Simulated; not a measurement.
Reactions of CH₇FOSi₂ (`FC([SiH3])O[SiH3]`).

Isolated molecules relaxed with PBE0-D4/def2-TZVP; ΔE leaves out vibrations. CCSD(T)/CBS is the MP2 limit (def2-TZVPP, def2-QZVPP) plus CCSD(T) − MP2 in def2-TZVPP, frozen cores. This one scheme is used for every species. Functionals use def2-TZVPP. Elements past krypton have def2 core potentials. For Sn outer-core shells are correlated without core-valence functions, which leaves a few kJ/mol of doubt a bond. One conformer a species, not always the lowest.

| reaction | CCSD(T)/CBS(def2) (kJ/mol) |
| --- | --- |
| `FC([SiH3])O[SiH3]` + H₂ → `FCO[SiH3]` + SiH₄ | -51 |
| `FC([SiH3])O[SiH3]` + `CS[Si]O` → `CS[Si]O[SiH3]` + `FCO[SiH3]` | -122 |
| `FC([SiH3])O[SiH3]` + H₂ → `FC[SiH3]` + `O[SiH3]` | -76 |
| `FC([SiH3])O[SiH3]` + `OCF` → `FCO[SiH3]` + `OC(F)[SiH3]` | ? |
| `FC([SiH3])O[SiH3]` + `[CH3][Al]([OH])[SiH3]` → `[CH3][Al]([SiH3])[O][SiH3]` + `FCO[SiH3]` | -139 |
| `FC([SiH3])O[SiH3]` + `[OH][Sn][O][SiH3]` → `[SiH3][O][Sn][O][SiH3]` + `FCO[SiH3]` | -135 |
| `FC([SiH3])O[SiH3]` + `C[NH][AlH][OH]` → `C[NH][AlH][O][SiH3]` + `FCO[SiH3]` | ? |
| `FC([SiH3])O[SiH3]` + `BS` → `BSC(F)[SiH3]` + `O[SiH3]` | ? |
| `FC([SiH3])O[SiH3]` + `O[SiH2]N[SiH3]` → `[SiH3]N[SiH2]O[SiH3]` + `OC(F)[SiH3]` | -24 |
| `FC([SiH3])O[SiH3]` + NH₃ → `NC(F)O[SiH3]` + SiH₄ | -10 |

Task: Fill in the missing values. (An estimate is asked.)

Result: the program gave: `FC([SiH3])O[SiH3]` + `OCF` → `FCO[SiH3]` + `OC(F)[SiH3]`: +1.1 kJ/mol; `FC([SiH3])O[SiH3]` + `C[NH][AlH][OH]` → `C[NH][AlH][O][SiH3]` + `FCO[SiH3]`: -143.3 kJ/mol; `FC([SiH3])O[SiH3]` + `BS` → `BSC(F)[SiH3]` + `O[SiH3]`: -17.6 kJ/mol.

Largest T1 diagnostic: 0.016, for `[OH][Sn][O][SiH3]`.

Wall times of runs on species here (2 to 14 atoms): PBE0-D4/def2-TZVPP single point (22 runs), 0.05 to 8 s each on 2 to 4 threads, plus one NVIDIA H100 GPU for 2 of the runs; PBE0-D4/def2-TZVP vibrational analysis (17 runs), 0.15 s to 2.7 min each on 2 to 4 threads, plus one NVIDIA H100 GPU for one of the runs. They ran on various AMD EPYC, Arm Neoverse and Intel Xeon processors (where recorded). Some hosts and some GPUs were shared, so the times are rough. The program was a development build.
